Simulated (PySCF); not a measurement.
# Finite-field polarisability of Bi²⁺ (bismuth, charge +2)

[Xe] 4f14 5d10 6s2 6p1, 2P determinant. All numbers are calculated (PySCF 2.14, scalar relativity through the core potential, in def2-TZVPPD with the def2 core potential (60 electrons) (7s5p4d2f, 56 functions)). Frozen: 5s2 5p6 5d10. Energy changes in a uniform field (μhartree):

```tsv
axis	F (au)	HF	MP2	CCSD	CCSD(T)
x	0.0035	-99.495	-98.556	-98.237	-98.227
x	0.007	-398.001	-394.247	-392.970	-392.929
y	0.0033	-100.498	-100.167	-100.169	-100.175
y	0.0066	-402.139	-400.815	-400.821	-400.844
```

By symmetry the remaining axis equals x.

**Question.** Derive α along x at CCSD(T) from the two fields.

**Answer.** With ΔE = −αF²/2 − γF⁴/24, α = −(16 ΔE(F) − ΔE(2F))/(6F²) = 16.04 bohr³.

**Question.** And the mean polarisability at each level?

**Answer.** The components xx, yy, zz at CCSD(T) are 16.04, 18.40, 16.04, the third axis being equal by symmetry to one of the two computed. Means: HF 16.98, MP2 16.86, CCSD 16.82, CCSD(T) 16.82 bohr³.

Spin-orbit coupling, absent here, splits the open shell strongly.
